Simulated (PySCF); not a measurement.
## No⁸⁶⁺: ionisation energy

No⁸⁶⁺ [Ne] 3s2 3p4 (3P) → No⁸⁷⁺ [Ne] 3s2 3p3 (4S), as a difference of total energies. Calculation: PySCF 2.14, in an even-tempered Gaussian basis (16 s from 32 bohr⁻², ratio 2.5; 10 p from 42 bohr⁻², ratio 2.5; 4 d from 160 bohr⁻², ratio 2.7; 4 f from 250 bohr⁻², ratio 2.7); no relativity, point nucleus. Correlated levels: outer shells: 1s2 frozen; virtual orbitals above 40 to 60 times the deepest correlated orbital energy dropped. The calculations carry no spin-orbit coupling.

| method | ionisation energy (eV) |
| --- | --- |
| UHF | 12340.9 |
| MP2 (outer shells) | 12342.0 |
| SCS-MP2 (outer shells) | 12341.9 |
| CCSD (outer shells) | 12341.9 |
| CCSD(T) (outer shells) | 12341.9 |

Spin-orbit coupling is strong in these open shells (close to jj coupling). The scalar numbers leave it out and a first-order estimate fails, so it can dominate the gap to the real levels.

The ground level that NIST lists for one species does not belong to the high-spin term computed here, so part of any gap is the choice of state.

All relativistic terms are absent from these numbers, so their closeness to the reference says little about the methods.

For comparison: 12800 ± 240 eV (theoretical estimate listed by NIST; NIST Atomic Spectra Database, ionization energies).
